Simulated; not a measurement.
Results of a calculation; reference values are marked as such.
Ac XXXIII, configuration [Kr] 4d10 4f11 (the NIST ground configuration). Code: a radial shooting solver on a logarithmic mesh with Libxc functionals. Model: Dirac Kohn-Sham, exchange-only PBE, spin-unpolarised, spherical densities, finite nucleus; open shells fill j = l - 1/2 first; Fermi nuclear charge, rms radius 5.6697 fm.

Radial electron density D(r) = 4 pi r^2 rho(r):

```
   r/bohr * D(r) (the largest magnitude, 170, reaches the edge; | marks zero)
 0.001598 |          *
 0.002064 |               *
 0.002666 |                    *
 0.003472 |                          *
 0.004485 |                                *
 0.005793 |                                      *
 0.007543 |                                          *
 0.009744 |                                           *
  0.01269 |                                         *
  0.01639 |                                      *
  0.02117 |                                      *
  0.02757 |                                           *
  0.03561 |                                                   *
    0.046 |                                                      *
   0.0599 |                                                *
  0.07737 |                                           *
   0.1007 |                                                *
   0.1301 |                                                   *
   0.1681 |                                        *
   0.2189 |                             *
   0.2828 |                                *
   0.3682 |                             *
   0.4756 |              *
   0.6144 |   *
      0.8 *
    1.033 *
    1.335 *
```

D(r) has 4 maxima, at r = 0.00936, 0.0442, 0.123, 0.309 bohr, and minima at 0.0191, 0.0786, 0.226 bohr, inside which lie 2.07, 10.98, 30.36 electrons.

Time and hardware: the calculation behind this took 0.11 s on one thread (processor not recorded).
